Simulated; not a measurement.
Reactions of FHMoO$_{2}$S, SMILES `[O]=[Mo]([OH])([F])=[S]`.

Calculated with an electronic-structure code (gas phase, PBE0-D4/def2-TZVP geometries, no zero-point term in ΔE). CCSD(T)/CBS is the MP2 limit (def2-TZVPP, def2-QZVPP) plus CCSD(T) − MP2 in def2-TZVPP, frozen cores. This one scheme is used for every species. Functionals use def2-TZVPP. def2 core potentials past Kr. For Mo outer-core shells are correlated without core-valence functions, which leaves a few kJ/mol of doubt a bond. Each species was taken in one conformer, which may not be the lowest.

| reaction | MP2/CBS(def2) (kcal/mol) | ωB97X-V (kcal/mol) | r2SCAN-D4 (kcal/mol) |
| --- | --- | --- | --- |
| `[O]=[Mo]([OH])([F])=[S]` + CH₄ → `[CH3][Mo](=[O])([OH])=[S]` + H–F | 26.4 | 31.0 | 33.1 |
| `[O]=[Mo]([OH])([F])=[S]` + H–F → `[O]=[Mo]([F])([F])=[S]` + H₂O | -3.6 | -5.6 | -5.6 |
| `[O]=[Mo]([OH])([F])=[S]` + NH₃ → `[NH2][Mo](=[O])([F])=[S]` + H₂O | 1.8 | 4.2 | 4.8 |
| `[O]=[Mo]([OH])([F])=[S]` + CH₄ → `[CH3][Mo](=[O])([F])=[S]` + H₂O | 22.5 | 25.1 | 27.0 |
| `[O]=[Mo]([OH])([F])=[S]` + HCl → `[O]=[Mo]([OH])(=[S])[Cl]` + H–F | -11.3 | -0.7 | -1.5 |
| `[O]=[Mo]([OH])([F])=[S]` + H₂O → `[O]=[Mo]([OH])([OH])=[S]` + H–F | 5.2 | 7.4 | 7.4 |
| `[O]=[Mo]([OH])([F])=[S]` + NH₃ → `[NH2][Mo](=[O])([OH])=[S]` + H–F | 7.5 | 12.0 | 12.9 |

(1) Give the CCSD(T)/CBS values in the same order. (Best estimate.)

Largest T1 diagnostic: 0.025, for `[O]=[Mo]([OH])([OH])=[S]`, so its coupled-cluster energy is less sure.

## Answers

(1) The calculation gave: 25.9, -4.0, 2.2, 21.4, -5.9, 5.7, 8.5 kcal/mol.

Wall times of runs on species here (2 to 9 atoms): CCSD(T)/def2-QZVPP single point (5 runs), 0.75 to 10 s each on 2 threads; r2SCAN-D4/def2-TZVPP single point (13 runs), 0.45 to 9.5 s each on 2 to 4 threads; MP2/def2-QZVPP single point (8 runs), 11 to 33 s each on 4 threads; CCSD(T)/def2-TZVPP single point (13 runs), 0.25 s to 5 min each on 2 to 4 threads. They ran on various AMD EPYC, Arm Neoverse and Intel Xeon processors (where recorded). Some hosts were shared, and the program was a development build.
